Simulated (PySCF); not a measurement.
Compound: C₇H₅FO.
Numbering: `[O:1]=[CH:2][c:3]1[cH:4][cH:5][c:6]([F:7])[cH:8][cH:9]1` (hydrogens: H10 on C2; H11 on C4; H12 on C5; H13 on C8; H14 on C9)

Geometry (PBE0-D3(BJ)/def2-SVP, Å), atoms numbered from 1 in this order:
```xyz
14
C7H5FO angstrom
O      3.2620    0.2141   -0.8128
C      2.4161   -0.5793   -0.4845
C      0.9868   -0.2543   -0.3016
C      0.5366    1.0590   -0.4964
C     -0.8045    1.3721   -0.3327
C     -1.6901    0.3565    0.0259
F     -2.9755    0.6506    0.1809
C     -1.2712   -0.9547    0.2278
C      0.0770   -1.2524    0.0617
H      2.6748   -1.6531   -0.2936
H      1.2680    1.8197   -0.7788
H     -1.1849    2.3849   -0.4766
H     -2.0035   -1.7133    0.5082
H      0.4314   -2.2760    0.2135
```

All values: PBE0/pcSseg-1 and CAM-B3LYP/def2-SVPD (PySCF, non-relativistic), on one gas-phase PBE0-D3(BJ)/def2-SVP geometry that isn't relaxed in the solvent. The solvent is an IEF-PCM continuum (cavity from Bondi-type radii × 1.2). Only the electrostatic response of the medium enters.

Gas phase at PBE0/pcSseg-1: HOMO -7.69 eV, LUMO -1.93 eV, dipole 2.31 D.

Task: What does the continuum do to the energy, the frontier levels and the dipole at PBE0/pcSseg-1 in chloroform, dimethylsulfoxide and water?

Result: 
```csv
solvent,ε,E(solvent) − E(gas) (kJ/mol),polarisation term (kJ/mol),distortion of the solute (kJ/mol),HOMO (eV),LUMO (eV),dipole (D)
chloroform,4.711,-17.73,-19.99,2.26,-7.61,-1.86,2.89
dimethylsulfoxide,46.83,-24.79,-29.33,4.54,-7.59,-1.85,3.15
water,78.36,-25.15,-29.83,4.68,-7.59,-1.85,3.16
```

The polarisation term is half the interaction of the solute with the surface charges that it induces; the rest is the cost of distorting the solute's density. The sum is the electrostatic part of solvation alone. From chloroform to water the lowering changes by a factor 1.42, Onsager's factor (ε − 1)/(2ε + 1) by 1.38 and ε itself by 16.6.

Task: Which radius a makes the point-dipole formula ΔE = −[(ε − 1)/(2ε + 1)]·μ²/a³ give the value in water, with the gas-phase dipole?

Result: μ = 0.909 au and |ΔE| = 0.00958 Eh give a = 1.84 Å; the farthest nucleus lies 3.21 Å from the centroid of the nuclei, so such a sphere wouldn't even hold the nuclei. The formula assumes a rigid point dipole at the centre of a sphere.

Task: Give the dipole vector in the frame of the coordinates (D, pointing from negative to positive charge), gas and water.

Result: Gas (-1.77, -1.34, 0.62), solvent (-2.32, -1.97, 0.85). Its length changes by +37 % and its direction by 3°.

Task: Which Hirshfeld charges (PBE0/pcSseg-1) respond most in chloroform (means over atoms taken as equivalent)?

Result: 
| atoms | environment | gas (e) | solvent (e) | change |
| --- | --- | --- | --- | --- |
| O1 | aldehyde oxygen | -0.225 | -0.257 | -0.032 |
| H10 | formyl hydrogen | +0.041 | +0.052 | +0.011 |
| H12/H13 | aromatic hydrogen | +0.061 | +0.067 | +0.006 |
| F7 | aryl fluorine | -0.069 | -0.074 | -0.005 |
| H11/H14 | aromatic hydrogen | +0.058 | +0.063 | +0.005 |
| C2 | aldehyde carbon | +0.118 | +0.122 | +0.004 |
| C3 | substituted aromatic carbon | -0.028 | -0.030 | -0.002 |
| C6 | aromatic C–F carbon | +0.103 | +0.102 | -0.001 |

Gas phase at CAM-B3LYP/def2-SVPD: HOMO -8.94 eV, LUMO -0.94 eV, dipole 2.37 D.

Task: What does the continuum do to the energy, the frontier levels and the dipole at CAM-B3LYP/def2-SVPD in chloroform and dimethylsulfoxide?

Result: 
```csv
solvent,ε,E(solvent) − E(gas) (kJ/mol),polarisation term (kJ/mol),distortion of the solute (kJ/mol),HOMO (eV),LUMO (eV),dipole (D)
chloroform,4.711,-18.76,-21.48,2.72,-8.80,-0.85,3.02
dimethylsulfoxide,46.83,-26.28,-31.79,5.51,-8.77,-0.84,3.31
```

Task: How does the static polarisability (CAM-B3LYP/def2-SVPD, frozen core, with the continuum's full static response) change?

Result: 
```csv
medium,isotropic (au),principal values (au),⟨r²⟩ of the electrons (bohr²)
gas,84.6,"47.9, 89.9, 116.0",1265.9
chloroform,107.1,"58.6, 115.4, 147.3",1266.7
dimethylsulfoxide,118.0,"65.5, 127.8, 160.7",1266.9
```

The isotropic value in dimethylsulfoxide is 1.39 times the gas-phase one; no cavity-field correction is applied. ⟨r²⟩ is taken about the centre of nuclear charge.

Wall times with 14 atoms in the input: PBE0/pcSseg-1 NMR shielding (3 runs), 11 to 20 s each; TDDFT CAM-B3LYP/def2-SVPD (3 runs), 20 s to 5 min each. They ran on one thread (processor not recorded). Each time covers all that its run computed.
